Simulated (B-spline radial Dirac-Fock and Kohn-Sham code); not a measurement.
## Relative photoemission cross sections at 6000 eV: 5d3/2, 5d5/2, La to Am

Model: the independent-particle Dirac-Slater model, thresholds from Dirac-Fock. Program: a radial atomic solver. Cross sections are relative to C 1s, computed as 0.2011 kb at this energy; β is from the dipole term. Free atoms in their tabulated ground configurations, whose changes along a row show as steps; without correlation, outer binding energies come out low.

| Z | element | σ 5d3/2 | σ 5d5/2 | β 5d5/2 | binding 5d5/2 (eV) |
| --- | --- | --- | --- | --- | --- |
| 57 | La | 0.0257 | 0.0348 | 0.98 | 5.56 |
| 58 | Ce | 0.0278 | 0.0375 | 0.99 | 5.56 |
| 64 | Gd | 0.0406 | 0.0534 | 1.08 | 5.15 |
| 71 | Lu | 0.0538 | 0.0682 | 1.16 | 4.29 |
| 72 | Hf | 0.140 | 0.179 | 1.17 | 5.32 |
| 73 | Ta | 0.261 | 0.334 | 1.18 | 6.31 |
| 74 | W | 0.420 | 0.539 | 1.19 | 7.29 |
| 75 | Re | 0.622 | 0.800 | 1.21 | 8.26 |
| 76 | Os | 0.870 | 1.12 | 1.22 | 9.24 |
| 80 | Hg | 2.41 | 3.09 | 1.25 | 13.35 |
| 81 | Tl | 2.84 | 3.65 | 1.26 | 19.19 |
| 82 | Pb | 3.28 | 4.25 | 1.27 | 25.15 |
| 86 | Rn | 5.32 | 6.94 | 1.30 | 51.03 |
| 88 | Ra | 6.53 | 8.56 | 1.32 | 74.67 |
| 89 | Ac | 7.18 | 9.42 | 1.33 | 85.42 |
| 90 | Th | 7.85 | 10.3 | 1.34 | 96.13 |
| 91 | Pa | 8.39 | 11.0 | 1.34 | 98.05 |
| 92 | U | 9.01 | 11.8 | 1.35 | 104.0 |
| 93 | Np | 9.65 | 12.6 | 1.36 | 109.9 |
| 94 | Pu | 10.3 | 13.4 | 1.36 | 111.0 |
| 95 | Am | 10.9 | 14.3 | 1.36 | 116.6 |
